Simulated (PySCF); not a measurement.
Task: What does the GFN2-xTB structure of InChI=1S/C6H9FO/c1-2-3-6(4-7)5-8/h2-4H2,1H3 look like in three dimensions?

Result: 
```xyz
17
C6H9FO angstrom
C     -2.4573   -0.2392   -0.4899
C     -0.9878    0.1117   -0.6882
C     -0.2137    0.0145    0.6292
C      1.2462    0.3865    0.4561
C      1.6791    1.5539    0.8240
O      2.0373    2.6182    1.1276
C      2.1887   -0.6572   -0.0673
F      2.5110   -1.5662    0.9233
H     -2.5604   -1.2526   -0.1082
H     -2.9197    0.4439    0.2193
H     -2.9947   -0.1709   -1.4326
H     -0.5497   -0.5651   -1.4245
H     -0.9027    1.1275   -1.0800
H     -0.6741    0.6758    1.3650
H     -0.2631   -1.0067    1.0136
H      1.7209   -1.2384   -0.8680
H      3.1329   -0.2237   -0.4093
```

Orientation and origin are arbitrary. Atoms count from 1 in this order. Of the pairs four or more bonds apart, H12···H16 is among the closest relative to their van der Waals radii: 2.43 Å, 101 % of the sum of Bondi's values. The C–C distances run from 1.298 Å (C4=C5, drawn double) to 1.531 Å (C2–C3, drawn single), a spread of 0.233 Å.

Bonds between heavy atoms (Å): C1–C2 1.524, C2–C3 1.531, C3–C4 1.516, C4=C5 1.298, C5=O6 1.163, C4–C7 1.501, C7–F8 1.382.

Computed geometry: GFN2-xTB, gas phase.

Point group: C1 (no symmetry element, even within 0.4 Å). No frequency check. The numbers are those of one conformer (C1–C2–C3–C4 -179°, C2–C3–C4–C5 102°, C3–C4–C7–F8 -77°).

The PBE0/pcSseg-1 NMR shielding run behind this (17 atoms in its input) needed 25 s on one thread (processor not recorded).
